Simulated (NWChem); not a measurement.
GaH$_{4}$OF; SMILES of its parts O.[F][GaH2]

```xyz
7

Ga     0.2966    -0.4750     0.0065
H      0.8224    -0.9421     1.4081
H      0.8629    -0.7576    -1.4373
F     -1.4800    -0.0883    -0.0026
O      0.3194     1.6941     0.0717
H     -0.6641     1.6103     0.0779
H      0.5498     2.0563    -0.8010
```
Atoms are numbered in this order, from 1.

Program: NWChem. Pople sets run with spherical d functions. Geometry: optimised at B3LYP/6-31G* (spherical d). Ions are spin-unrestricted doublets at the neutral geometry; other ion states weren't tried. Functional: LC-ωPBE (HJS hole) with 6-31G*; the question gives the range parameter ω in 1/bohr.

### Question
Predict the results for range parameter (1/bohr) 0.60. Quantities: vertical ionisation energy, ΔSCF (eV); −ε(HOMO) (eV).

### Answer
```
Item                                   Result
-------------------------------------  ------
vertical ionisation energy, ΔSCF (eV)   11.48
−ε(HOMO) (eV)                           11.79
```
